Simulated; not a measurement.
Removal energies from neutral californium, [Rn] 5f(5/2: 6, 7/2: 4) 7s2, by Delta-SCF beside the eigenvalue of the level emptied. Calculated with a radial shooting solver on a logarithmic mesh with Libxc functionals: Dirac Kohn-Sham, relativistic LDA (MacDonald-Vosko exchange, VWN5 correlation), spin-unpolarised, spherical densities, finite nucleus; Fermi nuclear charge, rms radius of each element as measured or else 0.836 A^(1/3) + 0.57 fm. Sub-shells are occupied by j as written (lower j first in brackets).

7s1/2: final configuration [Rn] 5f(5/2: 6, 7/2: 4) 7s1; Delta-SCF (eV) 6.819; -eigenvalue (eV) 4.152
5f7/2: final configuration [Rn] 5f(5/2: 6, 7/2: 3) 7s2; Delta-SCF (eV) 9.207; -eigenvalue (eV) 3.403
5f5/2: final configuration [Rn] 5f(5/2: 5, 7/2: 4) 7s2; Delta-SCF (eV) 10.929; -eigenvalue (eV) 5.014
6p3/2: final configuration [Hg] 5f(5/2: 6, 7/2: 4) 6p(1/2: 2, 3/2: 3) 7s2; Delta-SCF (eV) 26.170; -eigenvalue (eV) 21.312

Time and hardware: 5 timed runs behind this took 0.59 to 12 s of wall time each (median 0.61 s), on one thread (processor not recorded).
